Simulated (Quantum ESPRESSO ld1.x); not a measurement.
All-electron atom: Cf XXXVI in [Kr] 4d10 4f14 5s2 5p1. All-electron calculation, scalar-relativistic Kohn-Sham, revPBE, spin-unpolarised, spherical densities, point nucleus. Program: ld1.x of Quantum ESPRESSO 7.5.

Normalised radial functions P(r) = r R(r), r in bohr:

```
   r/bohr * 4s, o 4d, + 4f (the largest magnitude, 1.93, reaches the edge; | marks zero, & curves that meet)
 0.002127                             &      *
 0.003148                             &       *
 0.004659                             &        *
  0.00684                             &       *
  0.01012                             &   *
  0.01498                           * +o
  0.02199                    *        +  o
  0.03255                *            +     o
  0.04817                      *      | +         o
  0.07072                             |   +    *       o
   0.1047                             |          +   o   *
   0.1549                           o |*                  +
   0.2274  *    o                     |                         +
   0.3366  &                          |                       +
   0.4981                o   *        |           +
   0.7313                           o*|  +
    1.082                             &
    1.602                             &
```

4s: eigenvalue -2829.6 eV, 3 radial nodes at r = 0.0137, 0.0580, 0.156 bohr, <r> = 0.286 bohr, 90 % of the charge inside 0.408 bohr. 4d: eigenvalue -1977.9 eV, 1 radial node at r = 0.151 bohr, <r> = 0.318 bohr, 90 % of the charge inside 0.467 bohr. 4f: eigenvalue -1568.8 eV, 0 radial nodes, <r> = 0.304 bohr, 90 % of the charge inside 0.462 bohr.

Cost: the run behind this took 0.77 s of wall time on one thread of Intel Xeon at 2.6 GHz. The host was shared, so the time is rough.
